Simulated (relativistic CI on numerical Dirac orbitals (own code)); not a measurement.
## Line list: Electric-dipole lines, Lr99+

Calculated at this level of theory: Dirac-Coulomb-Breit CI, separate exchange-only KLI orbitals for each configuration, a model potential for QED, unscaled Slater integrals (own radial code, finite nucleus).

Configurations in the expansion (outside the closed core 1s2): 2s2, 2s.2p, 2p2, 2p.3s, 2p.3p, 2s.3s, 2s.3p, 2s.3d, 2s.4s, 2s.4p, 2s.4d, 2s.4f, 2s.5s, 2s.5p, 3s2, 2s.5d, 2s.5f, 2s.5g, 3s.3p, 3p2. Levels of other configurations are missing.

| λ vac (Å) | Lower | Upper | A (s⁻¹) | E lower (eV) | E upper (eV) |
| --- | --- | --- | --- | --- | --- |
| 0.3655 | 2s.2p 3P°_1 [3] | 2s.4d 3D_2 [38] | 2.60e+15 | 353.8 | 34278.0 |
| 0.4593 | 2s.2p 3P°_0 [2] | 2s.3d 3D_1 [21] | 4.61e+15 | 312.6 | 27305.9 |
| 0.4600 | 2s.2p 3P°_1 [3] | 2s.3d 3D_2 [22] | 7.05e+15 | 353.8 | 27308.9 |
| 0.4615 | 2s.2p 3P°_2 [5] | 2s.4d 3D_3 [39] | 2.14e+15 | 7623.2 | 34486.8 |
| 0.4921 | 2s.2p 3P°_2 [5] | 2p.3p 3P_1 [30] | 3.15e+15 | 7623.2 | 32820.6 |
| 0.4921 | 2s.2p 3P°_2 [5] | 2p.3p 3D_2 [29] | 1.87e+15 | 7623.2 | 32819.3 |
| 0.4943 | 2s2 1S_0 [1] | 2s.3p 3P°_1 [13] | 2.43e+15 | 0.0 | 25083.5 |
| 0.4950 | 2s.2p 1P°_1 [6] | 2p.3p 3D_2 [29] | 1.86e+15 | 7769.9 | 32819.3 |
| 0.4952 | 2s.2p 3P°_1 [3] | 2p.3p 3D_1 [17] | 2.50e+15 | 353.8 | 25392.3 |
| 0.6146 | 2s.2p 3P°_2 [5] | 2s.3d 3D_3 [25] | 6.47e+15 | 7623.2 | 27797.2 |
| 0.6183 | 2s.2p 1P°_1 [6] | 2s.3d 1D_2 [26] | 5.78e+15 | 7769.9 | 27822.0 |
| 1.2558 | 2s.3d 3D_3 [25] | 2s.5f 3F°_4 [61] | 4.60e+14 | 27797.2 | 37670.2 |
| 1.3485 | 2s.3p 3P°_1 [13] | 2s.4d 3D_2 [38] | 4.56e+14 | 25083.5 | 34278.0 |
| 1.5874 | 2s.2p 3P°_2 [5] | 2p2 3P_2 [9] | 3.37e+14 | 7623.2 | 15433.9 |
| 1.5950 | 2s.2p 3P°_0 [2] | 2p2 3P_1 [7] | 2.23e+14 | 312.6 | 8086.0 |
| 1.5957 | 2s2 1S_0 [1] | 2s.2p 1P°_1 [6] | 4.39e+14 | 0.0 | 7769.9 |
| 1.5984 | 2s.3s 3S_1 [11] | 2p.3s 3P°_2 [27] | 3.26e+14 | 24950.3 | 32707.0 |
| 1.6008 | 2s.2p 3P°_1 [3] | 2p2 1D_2 [8] | 3.25e+14 | 353.8 | 8098.7 |
| 1.6027 | 2s.3p 3P°_1 [13] | 2p.3p 3D_2 [29] | 3.29e+14 | 25083.5 | 32819.3 |
| 1.6075 | 2s.3p 3P°_2 [19] | 2p.3p 3D_3 [45] | 3.27e+14 | 27260.3 | 34973.0 |
| 1.6177 | 2s.2p 1P°_1 [6] | 2p2 3P_2 [9] | 3.19e+14 | 7769.9 | 15433.9 |
| 1.7157 | 2s.3p 3P°_2 [19] | 2s.4d 3D_3 [39] | 6.89e+14 | 27260.3 | 34486.8 |
| 1.7165 | 2s.3p 1P°_1 [20] | 2s.4d 1D_2 [40] | 6.16e+14 | 27272.4 | 34495.6 |
| 1.7238 | 2s.3d 3D_1 [21] | 2s.4f 3F°_2 [42] | 1.24e+15 | 27305.9 | 34498.5 |
| 1.7249 | 2s.3d 3D_2 [22] | 2s.4f 3F°_3 [41] | 1.37e+15 | 27308.9 | 34496.9 |
| 1.8238 | 2s.3d 3D_3 [25] | 2s.4f 3F°_4 [43] | 1.37e+15 | 27797.2 | 34595.4 |
| 1.8298 | 2s.3d 1D_2 [26] | 2s.4f 1F°_3 [44] | 1.30e+15 | 27822.0 | 34597.8 |
| 3.6947 | 2s.4p 1P°_1 [36] | 2s.5d 1D_2 [58] | 1.26e+14 | 34263.1 | 37618.8 |
| 3.6948 | 2s.4p 3P°_2 [35] | 2s.5d 3D_3 [57] | 1.39e+14 | 34258.9 | 37614.5 |
| 3.7079 | 2s.4d 3D_1 [37] | 2s.5f 3F°_2 [60] | 2.21e+14 | 34276.5 | 37620.3 |
| 3.7103 | 2s.4d 3D_2 [38] | 2s.5f 3F°_3 [59] | 2.45e+14 | 34278.0 | 37619.6 |
| 3.8947 | 2s.4d 3D_3 [39] | 2s.5f 3F°_4 [61] | 2.58e+14 | 34486.8 | 37670.2 |
| 3.9038 | 2s.4d 1D_2 [40] | 2s.5f 1F°_3 [63] | 2.46e+14 | 34495.6 | 37671.6 |
| 3.9062 | 2s.4f 3F°_3 [41] | 2s.5g 3G_4 [62] | 4.22e+14 | 34496.9 | 37671.0 |
| 3.9074 | 2s.4f 3F°_2 [42] | 2s.5g 3G_3 [64] | 4.02e+14 | 34498.5 | 37671.6 |
| 3.9926 | 2s.4f 3F°_4 [43] | 2s.5g 3G_5 [65] | 4.25e+14 | 34595.4 | 37700.8 |
| 3.9949 | 2s.4f 1F°_3 [44] | 2s.5g 1G_4 [66] | 4.13e+14 | 34597.8 | 37701.3 |
| 5.3672 | 2s.3s 3S_1 [11] | 2s.3p 3P°_2 [19] | 5.46e+13 | 24950.3 | 27260.3 |
| 5.4291 | 2p.3s 3P°_1 [16] | 2p.3p 3D_2 [23] | 5.14e+13 | 25325.2 | 27608.9 |
| 5.4713 | 2p.3s 3P°_2 [27] | 2p.3p 3D_3 [45] | 5.19e+13 | 32707.0 | 34973.0 |
| 5.5713 | 2s.3p 3P°_1 [13] | 2s.3d 3D_2 [22] | 3.36e+13 | 25083.5 | 27308.9 |
| 13.024 | 2s.4s 3S_1 [31] | 2s.4p 3P°_2 [35] | 1.32e+13 | 33306.9 | 34258.9 |
| 13.476 | 2s.4p 3P°_1 [33] | 2s.4d 3D_2 [38] | 1.04e+13 | 33357.9 | 34278.0 |
| 25.924 | 2s.5s 3S_1 [49] | 2s.5p 3P°_2 [53] | 4.28e+12 | 37019.6 | 37497.9 |
| 26.780 | 2s.5p 3P°_1 [51] | 2s.5d 3D_2 [56] | 3.64e+12 | 37044.3 | 37507.3 |

Terms are leading LS components. Brackets give the number of a level in order of energy, since labels repeat. The list gives strong lines, with weight on those to low levels, without lines whose two gauges differ by over a factor of 2.5, among the lowest 66 of 76 levels, so that lines to higher ones, which can be the strongest, are missing. Levels whose partners in the same complex of configurations lie outside the list can be far off, and so can their lines. Rates are taken at the computed energies, electric ones in the length gauge.

At this charge energies of transitions that change n are usually good to better than 1 %, and those within a shell (Δn = 0) to a few per cent.

LS names give the leading component of a level, which can be under half, so a name can repeat, a term be missing and a line seem to break the LS rules.

Cost: the calculation behind this needed 2 s of wall time on one thread (processor not recorded).
